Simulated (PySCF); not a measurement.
Highest occupied level (eV) of eight compounds of closed-shell metals: PBE beside HF, computed with PySCF for isolated molecules in the bases named; differences from unrounded values. The eight are the first of their class met in an unordered collection, after screening for sound electronic states; none was chosen by its value. Each molecule has one DFT geometry for both levels.

| molecule | basis | HF | PBE | difference |
|---|---|---|---|---|
| Be(SeH)(GeH3) (BeGeH4Se), SMILES [GeH3][Be][SeH] | def2-TZVPD | -9.89 | … | … |
| Al(Br)(OMe)(NH2) (CH5AlBrNO), SMILES [NH2][Al]([Br])[O]C | def2-TZVP | -11.06 | … | … |
| Al(F)(Me)2(SH2) (C2H8AlFS), SMILES S.[F][Al]([CH3])[CH3] (of its parts, which are bonded in the computed structure), neutral, multiplicity 1 | def2-TZVP | -10.54 | -6.11 | 4.43 |
| C2H6ClGa, SMILES C[CH2][GaH][Cl] | def2-TZVP | -10.75 | -6.59 | 4.17 |
| Al(F)2(OH)(AsH3) (AlAsF2H4O), SMILES [AsH3].[F][Al]([OH])[F] (of its parts, which are bonded in the computed structure), neutral, multiplicity 1 | def2-TZVP | -12.48 | -7.01 | 5.47 |
| Mg(iPr)(NH2) (C3H9MgN), SMILES [Mg]([CH](C)C)[NH2] | def2-TZVP | -8.81 | -4.77 | 4.04 |
| Al(F)(Cl)(OMe) (CH3AlClFO), SMILES C[O][Al]([F])[Cl] | def2-TZVP | -12.53 | … | … |
| Al(H)2(Me)(AsH3) (CH8AlAs), SMILES [AsH3].[CH3][AlH2] (of its parts, which are bonded in the computed structure), neutral, multiplicity 1 | def2-TZVP | -10.53 | -6.26 | 4.27 |

Question: Complete the blanks. (The exact figures need the calculation; the answer reports its results.)

Answer: 
- Al(F)(Cl)(OMe) (CH3AlClFO), SMILES C[O][Al]([F])[Cl], PBE: -7.13
- Al(F)(Cl)(OMe) (CH3AlClFO), SMILES C[O][Al]([F])[Cl], difference: 5.40
- Al(Br)(OMe)(NH2) (CH5AlBrNO), SMILES [NH2][Al]([Br])[O]C, PBE: -6.17
- Al(Br)(OMe)(NH2) (CH5AlBrNO), SMILES [NH2][Al]([Br])[O]C, difference: 4.90
- Be(SeH)(GeH3) (BeGeH4Se), SMILES [GeH3][Be][SeH], PBE: -6.40
- Be(SeH)(GeH3) (BeGeH4Se), SMILES [GeH3][Be][SeH], difference: 3.49

PBE lies below HF in 0 and above it in 8 of the eight; the mean signed difference is 4.52 and the largest 5.47 eV.
